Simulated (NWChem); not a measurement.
System: C$_{2}$H$_{3}$NO$_{2}$Si; SMILES N1=CO[Si@H]1C=O

Input file for NWChem:

```
start job
memory heap 200 mb stack 900 mb global 1100 mb
geometry units angstroms noautoz
  O     -0.013827     2.649719    -0.012559
  C     -0.165973     1.567589     0.495137
  Si     0.054915    -0.041068    -0.531478
  N      1.133071    -1.253233     0.187237
  C      0.035727    -1.883310     0.410682
  O     -1.096916    -1.268472    -0.040406
  H     -0.418992     1.471142     1.586396
  H      0.089185     0.243733    -1.985489
  H     -0.096256    -2.848704     0.925342
end
basis spherical
  * library def2-svp
end
dft
  xc b3lyp
  iterations 150
  mulliken
end
task dft energy
```

Geometry: optimised at PBE0/def2-SVP.

Predict the main results of this run. (B3LYP/def2-SVP.) Quantities: energy (Ha); highest occupied level (eV); orbital gap (eV); dipole (D).

The energy (Ha) is -572.39 and the highest occupied level (eV) is -7.22. The orbital gap (eV) comes out as 4.69 and the dipole (D) is 1.29.
